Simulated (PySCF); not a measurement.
B(H)3(CO) (CH3BO), SMILES B.[C-]#[O+] (of its parts, which are bonded in the computed structure), neutral, multiplicity 1. Atoms are numbered in the order given.

```xyz
6

B      0.0000     0.0000    -1.3296
H     -1.0163    -0.5868    -1.6486
H      0.0000     1.1735    -1.6486
H      1.0163    -0.5868    -1.6486
O      0.0000     0.0000     1.3182
C      0.0000     0.0000     0.1747
```

Coordinates come from a PBE-D3(BJ)/def2-TZVP optimisation. The isomer is the one that the SMILES or the coordinates give; other isomers of the formula were not compared.

Method: PBE/def2-TZVPD run with PySCF.

Computed frontier levels, gap, dipole moment and polarisability:
```json
{
 "highest_occupied_level": "-8.30 eV",
 "lowest_empty_level": "-2.57 eV",
 "orbital_gap": "5.73 eV",
 "dipole_moment": "1.09 D",
 "quadrupole, principal values (traceless, Buckingham form, about the centre of nuclear charge)": "-3.12, 1.56, 1.56 D·Å",
 "mean_static_polarisability": "35.5 bohr³ (5.26 Å³)",
 "polarisability_principal_values": "29.1, 29.1, 48.3 bohr³"
}
```
